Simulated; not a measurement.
Consider the ligand exchange at the Si–O bond: `FCB(Cl)O[SiH3]` + `BNCC` → `BN([SiH3])CC` + `OB(Cl)CF`.

Calculated with an electronic-structure code (gas phase, PBE0-D4/def2-TZVP geometries, no zero-point term in ΔE). CCSD(T)/CBS adds triple-zeta CCSD(T) − MP2 to the extrapolated MP2 energy (def2 sets, frozen cores). Functionals use def2-TZVPP. B3LYP here is the variant with VWN-RPA as its local correlation; programs differ in this. Each species was taken in one conformer, which may not be the lowest.

```tsv
level	ΔE (kcal/mol)	difference from CCSD(T)/CBS
PBE-D4	14.4	-1.1
r2SCAN-D4	15.9	0.4
B2PLYP	16.8	1.3
r2SCAN	16.1	0.6
B3LYP	17.8	2.3
HF/def2-TZVPP	19.9	4.4
SCS-MP2/def2-TZVPP	15.8	0.3
CCSD/def2-TZVPP	15.8	0.3
HF/def2-QZVPP	20.1	4.6
MP2/CBS(def2)	15.3	-0.2
CCSD(T)/CBS	15.5	0
```

Largest T1 diagnostic among the species: 0.012.

The D4 term adds −1.4 kcal/mol with B3LYP and −0.7 kcal/mol with PBE0; it sums over pairs of atoms, weighted by their polarisabilities, and B3LYP, whose exchange is more repulsive, gets the larger term. In def2-TZVPP, CCSD(T) changes the Hartree–Fock value by −4.8 kcal/mol (the triples alone add −0.7 kcal/mol) and MP2 changes it by −5.0 kcal/mol.

CCSD(T)/CBS has its own doubt, a few kJ/mol and more with outer-core shells, so smaller differences from it don't rank the levels.

Wall-clock times of runs on species here (8 to 15 atoms): PBE-D4/def2-TZVPP single point (4 runs), 2.5 to 6 s each; CCSD(T)/def2-TZVPP single point (4 runs), 1.9 to 24 min each. They ran on 2 to 4 threads of Arm Neoverse N1 or Arm Neoverse V2 (where recorded). Some hosts were shared with other jobs. The program was a development build.
